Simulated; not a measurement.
`C=CBBr` + CH₃OH → `COBBr` + `C=C` at 298.15 K and 1 bar (ligand exchange at a B–C bond).

Calculated with an electronic-structure code (gas phase, PBE0-D4/def2-TZVP geometries, no zero-point term in ΔE). CCSD(T)/CBS adds triple-zeta CCSD(T) − MP2 to the extrapolated MP2 energy (def2 sets, frozen cores). This one scheme is used for every species. For Br outer-core shells are correlated without core-valence functions, which leaves a few kJ/mol of doubt a bond. Scalar relativity is left out up to krypton. Each species was taken in one conformer, which may not be the lowest.

| species | CCSD(T)/CBS energy (Eh) | H − E (kJ/mol) | S (J/(mol·K)) |
| --- | --- | --- | --- |
| `C=CBBr` | -2676.63535 | 162.6 | 309.6 |
| CH₃OH | -115.61712 | 146.3 | 238.2 |
| `COBBr` | -2713.81497 | 164.5 | 314.7 |
| `C=C` | -78.48111 | 144.6 | 218.9 |

H − E and S are ideal-gas, rigid-rotor, harmonic terms from PBE0-D4/def2-TZVP, for one conformer and one mirror image of each species. 1 Eh = 2625.50 kJ/mol, R = 8.31446 J/(mol·K).

Task: By hand: ΔE, ΔH, ΔS and ΔG.

Result: ΔE = (-2713.81497) + (-78.48111) − (-2676.63535) − (-115.61712) = -0.04361 Eh = -114.5 kJ/mol. Δ(H − E) = 164.5 + 144.6 − 162.6 − 146.3 = 0.2, so ΔH = -114.3 kJ/mol. ΔS = 314.7 + 218.9 − 309.6 − 238.2 = -14.2 J/(mol·K). ΔG = -114.3 − 298.15 × (-14.2)/1000 = -110.1 kJ/mol.

Task: By hand: the equilibrium constant, and the temperature at which ΔG would vanish if ΔH and ΔS stayed fixed.

Result: log₁₀ K = −ΔG/(RT ln 10) = 19.3. ΔG = 0 at ΔH/ΔS = 8049 K, far beyond where these terms or the molecules hold.

The number of gas molecules stays the same, so ΔS is small and ΔH decides. A doubt of 5 kJ/mol in ΔE shifts log₁₀ K by 0.9 here. Other conformers and mirror images would add mixing entropy, several J/(mol·K) or more a flexible species. These are equilibria of isolated gas molecules and say nothing of rates. Largest T1 diagnostic: 0.011 (customary marks: 0.02 for closed shells, 0.045 for open ones).

Wall-clock times of runs on species here (6 to 8 atoms): PBE0-D4/def2-TZVP relaxation (4 runs), 2.9 to 19 s each; PBE0-D4/def2-TZVP vibrational analysis (4 runs), 12 s to 2.4 min each. They ran on 2 threads of AMD EPYC 7R13 or Intel Xeon Platinum 8259CL (where recorded). Some hosts were shared, and the program was a development build.
